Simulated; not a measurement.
The gradient vanishes at this geometry of Ge2H2O (point group Cs).

```xyz
5

O      1.0215    -0.0275     0.8768
Ge     1.9472    -0.0036    -0.6336
Ge    -0.4477     0.0107    -0.3201
H     -1.2495     1.2705     0.0651
H     -1.2716    -1.2501     0.0118
```
Charge 0, spin multiplicity 1.

Minimum or saddle, according to PBE0/def2-TZVP, restricted?

Minimum. Harmonic wavenumbers (cm⁻¹): 268, 355, 420, 611, 640, 782, 863, 2107, 2126.
